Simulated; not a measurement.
Spin states of [Cu(NH3)4]2+, started from a rough xTB geometry. Each multiplicity (2, 4) was relaxed separately from this start (or a copy with other small noise):

```xyz
17

Cu     0.0531     0.0051    -0.0272
N     -1.2515     1.6917    -0.0170
H     -0.7516     2.5214    -0.1188
H     -1.7391     1.6974     0.8722
H     -1.9216     1.6311    -0.7598
N     -1.6314    -1.2009    -0.0044
H     -2.5424    -0.7187    -0.1027
H     -1.6960    -1.7343     0.8772
H     -1.6092    -1.8973    -0.7453
N      1.1970    -1.6845     0.0145
H      1.1093    -2.2174    -0.8189
H      0.9716    -2.2768     0.7873
H      2.2311    -1.4739     0.1137
N      1.6698     1.2504    -0.0259
H      1.5000     2.0837    -0.5512
H      2.5021     0.8181    -0.4222
H      1.9086     1.5049     0.9284
```

Charge 2. Energies are electronic, without zero-point terms. Only these multiplicities were tried. The multiplicity alone is fixed; the spatial state is the one that the search reached.

Results with B3LYP (VWN5)/def2-TZVP (unrestricted):

| state | ΔE (kcal/mol) | <S²> | point group | bonding | Hessian |
|---|---|---|---|---|---|
| doublet | 0.0 | 0.75 | D2d | same bonds, four-coordinate with largest angles of 158° and 158° | minimum |
| quartet | 113.8 | 3.76 | Cs | complex of CuH9N3 + H3N (closest contact Cu···H 2.7 Å, total charge +2) | minimum of the loosely bound pieces |

- doublet: distances Cu1–N2 2.073 Å, Cu1–N6 2.073 Å, Cu1–N10 2.073 Å, Cu1–N14 2.073 Å; angles at Cu1 92, 92, 92, 92, 158, 158°.
- quartet: distances Cu1–N2 2.032 Å, Cu1–N6 2.126 Å, Cu1–N10 2.126 Å; angles at Cu1 96, 96, 129°.

quartet: Which piece holds the charge and spin is not read from the run.
quartet: Distances between the pieces and their soft modes are only loosely converged.
